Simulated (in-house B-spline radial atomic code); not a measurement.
The outermost shell (largest non-relativistic mean radius) with and without relativity; Dirac values are averaged over j. Computed with an all-electron radial atomic-structure program (B-spline basis): non-relativistic Hartree-Fock and Dirac-Hartree-Fock, averages of the configuration (point nuclei without relativity, finite nuclei with it).

For ions that NIST doesn't list, the configuration is carried over from the isoelectronic series.

```
 ion      configuration  outermost shell  radius non-relativistic (bohr)  radius Dirac (bohr)  radius change (%)  level non-relativistic (eV)  level Dirac (eV)  spin-orbit splitting (eV)
 F6+           [He] 2s1               2s                         0.77757              0.77655           -0.13099                     -184.863           -185.08                          -
Fm6+           [Rn] 5f8               6p                          1.5107               1.4185            -6.1047                     -101.205           -108.26                     20.609
Lr6+          [Rn] 5f11               6p                          1.4583               1.3574            -6.9232                     -104.851           -113.58                      24.63
Cn6+  [Rn] 5f14 6d5 7s1               7s                           2.355               1.9531            -17.067                      -63.489           -77.865                          -
```

Cost: 8 timed runs behind this took 0.03 to 2.7 s of wall time each (median 0.22 s), on one thread (processor not recorded).
